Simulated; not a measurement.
Gas-phase electronic energies from the program, PBE0-D4/def2-TZVP geometries. CCSD(T)/CBS is the MP2 limit (def2-TZVPP, def2-QZVPP) plus CCSD(T) − MP2 in def2-TZVPP, frozen cores. Functionals use def2-TZVPP. B3LYP here is the variant with VWN-RPA as its local correlation; programs differ in this. def2 core potentials past Kr. For Te outer-core shells are correlated without core-valence functions, which leaves a few kJ/mol of doubt a bond. Each species was taken in one conformer, which may not be the lowest. Close contacts that the SMILES don't draw, and that count in the energies: Al···Te 2.86 Å in `O=C[Te][SiH2][AlH2]`.

Reaction (formal exchange of groups at the Al–N bond): `NC[NH][AlH2]` + `O=C[Te][SiH3]` → `O=C[Te][SiH2][AlH2]` + `NCN`

```csv
level,ΔE (kJ/mol),difference from CCSD(T)/CBS
PBE-D4,48.2,-18.7
r2SCAN-D4,63.2,-3.7
PBE0-D4,52.1,-14.8
PBE0,55.3,-11.6
B3LYP,82.5,15.6
CCSD/def2-TZVPP,75.8,8.9
CCSD(T)/def2-TZVPP,70.3,3.4
HF/def2-QZVPP,103.5,36.6
MP2/def2-QZVPP,74.6,7.7
HF/CBS(def2),103.8,36.9
CCSD(T)/CBS,66.9,0
```

Largest T1 diagnostic among the species: 0.016.

From PBE to PBE0 (25 % exact exchange), in def2-TZVPP and without D4, ΔE moves by +3.5 kJ/mol. In def2-TZVPP, CCSD(T) changes the Hartree–Fock value by −31.4 kJ/mol (the triples alone add −5.5 kJ/mol) and MP2 changes it by −25.7 kJ/mol. The D4 term adds −6.1 kJ/mol with B3LYP and −3.3 kJ/mol with PBE0; it sums over pairs of atoms, weighted by their polarisabilities, and B3LYP, whose exchange is more repulsive, gets the larger term.

CCSD(T)/CBS has its own doubt, a few kJ/mol and more with outer-core shells, so smaller differences from it don't rank the levels.

Wall-clock times of runs on species here (8 to 11 atoms): PBE-D4/def2-TZVPP single point (4 runs), 1.9 to 3.5 s each; PBE0-D4/def2-TZVPP single point (4 runs), 1.9 to 4.4 s each; r2SCAN-D4/def2-TZVPP single point (4 runs), 3.6 to 7 s each; PBE0-D4/def2-TZVP relaxation (4 runs), 14 to 63 s each; CCSD(T)/def2-TZVPP single point (4 runs), 33 s to 8.6 min each; PBE0-D4/def2-TZVP vibrational analysis (3 runs), 65 s to 3.6 min each. They ran on 2 to 4 threads of Arm Neoverse V1. The hosts were shared, and the program was a development build.
